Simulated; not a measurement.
Species: Ac3+. Configuration: [Rn].

Method: scalar-relativistic Kohn-Sham, PBE, spin-polarised, spherical densities, point nucleus; computed with a radial shooting solver on a logarithmic mesh with Libxc functionals.

Energy parts (eV):
part                       energy
total                  -699403.55
kinetic                 812706.52
electron-nucleus      -1760300.68
Hartree                 260278.17
exchange-correlation    -12087.56

Orbitals (lengths in bohr, moments of r in powers of bohr; <r^-3> diverges for s and p1/2):
orbital  occ.  eigenvalue (eV)  <r^-3>       <r^4>      <r>
1s          2        -107146.8       -   2.325e-07  0.01431
2s          2        -19797.90       -  0.00003237  0.06016
2p          6        -16620.05   41340  0.00002864  0.05562
3s          2        -4953.527       -    0.001146   0.1552
3p          6        -4064.024    9898    0.001339   0.1588
3d         10        -3255.105    1131    0.001031   0.1442
4s          2        -1247.424       -     0.02367   0.3376
4p          6        -956.6355    2553     0.03252   0.3625
4d         10        -651.2984   263.8     0.04156   0.3773
4f         14        -322.8117   57.68     0.05183   0.3787
5s          2        -284.7613       -      0.4561   0.7138
5p          6        -197.0812   571.6      0.7573   0.8045
5d         10        -102.0254   46.60       1.678   0.9599
6s          2         -62.1765       -       11.23    1.588
6p          6         -41.2429   93.61       24.76    1.922

The highest occupied level is 6p at -41.243 eV. For comparison, the ionisation energy in NIST's Atomic Spectra Database is 45 eV (semi-empirical). In exact Kohn-Sham theory the highest level is minus the ionisation energy, but local and semilocal functionals leave it too shallow, through self-interaction and a potential that decays too fast; potentials with the right tail come closer.

Beside tabulated values, note that scalar-relativistic runs lack spin-orbit coupling.

Timing: the run behind this took 0.35 s of wall time on one thread (processor not recorded).
